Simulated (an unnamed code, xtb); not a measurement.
One start, two levels: SiI4 (intended: SMILES I[Si](I)(I)I), every atom displaced at random, sigma 0.30 A.

```xyz
5

I      0.9973     1.2311    -1.1468
Si     0.3060    -0.0661     0.0052
I      1.4304    -1.9727    -0.0857
I      0.3511     1.0107     2.2067
I     -3.0848    -0.2031    -0.9794
```
Charge 0, spin multiplicity 1.

With GFN2-xTB (xtb) the first stationary point (minimum) lies 350.3 kcal/mol below the start; the intended bonds are there; point group Td.

Question: What does PBE0/def2-TZVP with def2 ECPs, restricted (unnamed code) give from the same start?

Answer: The same connectivity: the first stationary point (minimum) lies 152.4 kcal/mol below the start; the intended bonds are there; point group Td.
Distances (Å): I1–Si2 2.431, Si2–I3 2.431, Si2–I4 2.431, Si2–I5 2.431; angles (°): I1–Si2–I3 109.5, I1–Si2–I4 109.5, I1–Si2–I5 109.5, I3–Si2–I4 109.5, I3–Si2–I5 109.5, I4–Si2–I5 109.5.  Bonds are judged by distance (1.2 times the sum of covalent radii, 1.32 for bridging hydrogen, 1.5 where pieces are held stiffly; atoms across a flat four-ring of two O, N, S or halogen bridges, and doubly bridged s-block atoms, are not joined).
